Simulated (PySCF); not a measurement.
The PySCF input:
```python
from pyscf import gto, scf, dft

mol = gto.M(
    atom='''
C    -0.026147   -0.685649   -0.014718
C     0.009148    0.784300    0.016539
H     0.988175   -1.110004   -0.015687
H    -0.530880   -1.086909    0.864356
H    -0.521552   -1.050091   -0.914004
H     0.109216    1.306098    0.947834
H     0.057037    1.348999   -0.893424
''',
    basis='6-31g*',
    charge=0,
    spin=1,
    verbose=4,
)

mf = dft.UKS(mol)
mf.xc = 'pbe'
mf.kernel()
```

Question: What does this run give for the total energy, nuclear repulsion energy, Mulliken (on the basis functions themselves) charges in atom order?

Answer: 
The total energy is -79.0278 Eh. The nuclear repulsion energy is 37.2772 Eh and the Mulliken (on the basis functions themselves) charges in atom order comes out as C1 -0.51, C2 -0.32, H3 0.17, H4 0.17, H5 0.17, H6 0.15, H7 0.15.

These values belong to the state on which the SCF converged, which isn't shown to be the lowest.
